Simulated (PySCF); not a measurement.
An unknown gives this computed stick spectrum. Method used: TDDFT CAM-B3LYP/def2-SVPD, vertical, gas phase, core orbitals frozen in the response in PySCF. Geometries: PBE0-D3(BJ)/def2-SVP, one conformer each.

```tsv
state	ν̃ (cm⁻¹)	f	main configurations (H = HOMO, L = LUMO)
S1	39970	0.0097	H-1→L (75%), H→L+1 (23%)
S2	42080	0.298	H→L (93%)
S3	45750	0.0000	H-2→L (94%)
S4	47440	0.0019	H-3→L (96%)
S5	51010	0.196	H→L+1 (69%), H-1→L (24%)
S6	54360	0.437	H-1→L+1 (84%), H→L+3 (9%)
S7	55870	0.0000	H-4→L (92%)
S8	60170	0.0010	H→L+2 (82%), H→L+4 (12%)
S9	61640	0.0000	H-1→L+2 (72%), H-1→L+4 (10%)
S10	61720	0.0000	H-3→L+1 (87%)
```

Triplets computed (Tamm–Dancoff): 3.58, 4.28, 4.60, 4.99 eV.

**Question.** Which structure fits?
A. `C=CCC(F)(F)F`
B. `OB(O)c1ccccc1`
C. `c1c(ccc(c1)B)F`
D. `FC(F)(F)C1CC1`

**Answer.** C. Its S1, at 4.96 eV, is the lowest among the candidates; the nearest of the others has S1 at 5.27 eV. S1 is HOMO-1→LUMO (75%), HOMO→LUMO+1 (23%). Löwdin shares by element: HOMO carbon 53% or more, fluorine 10% (atoms not listed hold the other 37%); LUMO carbon 35% or more, boron 34% (atoms not listed hold the other 31%). At the same level the other candidates give, for their lowest levels:
- `FC(F)(F)C1CC1`: 8.77 eV (f 0.002); 8.80 eV (f 0.000); 9.34 eV (f 0.012); 9.37 eV (f 0.005); 9.55 eV (f 0.067); T1 8.56 eV; HOMO -10.71, LUMO 1.35 eV
- `C=CCC(F)(F)F`: 7.54 eV (f 0.432); 7.70 eV (f 0.041); 8.21 eV (f 0.002); 8.29 eV (f 0.001); 8.58 eV (f 0.014); T1 4.36 eV; HOMO -9.43, LUMO 0.84 eV
- `OB(O)c1ccccc1`: 5.27 eV (f 0.008); 5.87 eV (f 0.104); 6.81 eV (f 0.012); 6.85 eV (f 0.404 summed over 2 states); 6.89 eV (f 0.717); T1 3.94 eV; HOMO -8.59, LUMO 0.13 eV

Time and hardware: 4 timed runs behind this (TDDFT CAM-B3LYP/def2-SVPD; inputs of 12 to 16 atoms) needed 50 s to 3.6 min of wall time each, on one thread of Arm Neoverse V2 (where recorded). Some hosts were shared, so the times are rough.
